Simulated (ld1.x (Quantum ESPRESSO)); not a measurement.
## How hard is this Ca TM potential?

| Property | Result |
| --- | --- |
| Element | Ca (Z = 20) |
| Generator | ld1.x (Quantum ESPRESSO) 7.5 |
| Type | norm-conserving Troullier–Martins (Kleinman–Bylander form) |
| Functional | LDA (PZ) |
| Relativity | scalar-relativistic |
| Frozen core | [Ne] |
| Valence charge | 10 |
| Reference configuration | 3s2 3p6 3d0 4s2 4p0 |
| Partial waves | 3p (bound): rc 1.25 bohr; 3d (bound, empty): rc 2.40 bohr; 3s (bound): rc 1.55 bohr |
| Local potential | the s channel |
| Core correction | a·sin(br)/r model core, default radius (core density twice the valence density) |

Occupied shells without a wave of their own: 4s. They enter only through the test configuration that unscreens the potential, and ld1.x also counts them in the model core charge.

The pseudo-atom Hamiltonian at the reference potential is diagonalised in spherical Bessel functions j_l(qr) that vanish at 20 bohr, with q² up to the cutoff. All-electron valence levels (Ry): 3p -2.0563, 4p -0.1059, 3d -0.1567, 3s -3.4414, 4s -0.2843.

How do the lowest levels (Ry) of each channel move with the cutoff, and are there ghosts?

| cutoff (Ry) | p #1 | p #2 | p #3 | d #1 | s #1 | s #2 | f #1 | f #2 | Σ f·Δε (mRy) |
| --- | --- | --- | --- | --- | --- | --- | --- | --- | --- |
| 8 | -1.5289 | -0.0731 | 0.0545 | 0.0070 | -3.3321 | -0.2867 | 0.0983 | 0.2094 | 3402.2 |
| 12 | -1.8440 | -0.0914 | 0.0482 | -0.0109 | -3.3376 | -0.2901 | 0.0983 | 0.2093 | 1494.0 |
| 15 | -1.9690 | -0.0997 | 0.0457 | -0.0287 | -3.3514 | -0.2902 | 0.0983 | 0.2093 | 716.2 |
| 21 | -2.0366 | -0.1053 | 0.0441 | -0.1020 | -3.4044 | -0.2926 | 0.0983 | 0.2093 | 199.9 |
| 30 | -2.0516 | -0.1071 | 0.0435 | -0.1485 | -3.4332 | -0.2952 | 0.0983 | 0.2093 | 46.7 |
| 40 | -2.0521 | -0.1071 | 0.0435 | -0.1565 | -3.4371 | -0.2960 | 0.0983 | 0.2093 | 34.1 |
| 45 | -2.0534 | -0.1072 | 0.0435 | -0.1566 | -3.4373 | -0.2960 | 0.0983 | 0.2093 | 26.4 |
| 55 | -2.0550 | -0.1073 | 0.0435 | -0.1566 | -3.4392 | -0.2961 | 0.0983 | 0.2093 | 12.7 |
| 70 | -2.0561 | -0.1075 | 0.0434 | -0.1567 | -3.4411 | -0.2962 | 0.0983 | 0.2093 | 2.1 |
| 80 | -2.0562 | -0.1075 | 0.0434 | -0.1567 | -3.4413 | -0.2962 | 0.0983 | 0.2093 | 1.0 |
| 100 | -2.0562 | -0.1075 | 0.0434 | -0.1567 | -3.4413 | -0.2963 | 0.0983 | 0.2093 | 0.7 |
| 400 | -2.0563 | -0.1075 | 0.0434 | -0.1567 | -3.4414 | -0.2963 | 0.0983 | 0.2093 | 0.0 |

Result: no extra level below or beside the all-electron valence levels (p, d, s, f tested); 10 mRy is reached at 60 Ry and 1 mRy at 80 Ry.

ld1.x takes every shell without a wave as core, so the model core holds the 4s electrons as well and exchange and correlation see them twice. This cancels in the reference configuration, but the file is broken for other ones, and its errors say nothing about a proper core correction. Its largest configuration-test error is -1436 meV.

Cost: the calculation behind this took 1.3 s (wall time) on one thread (processor not recorded).
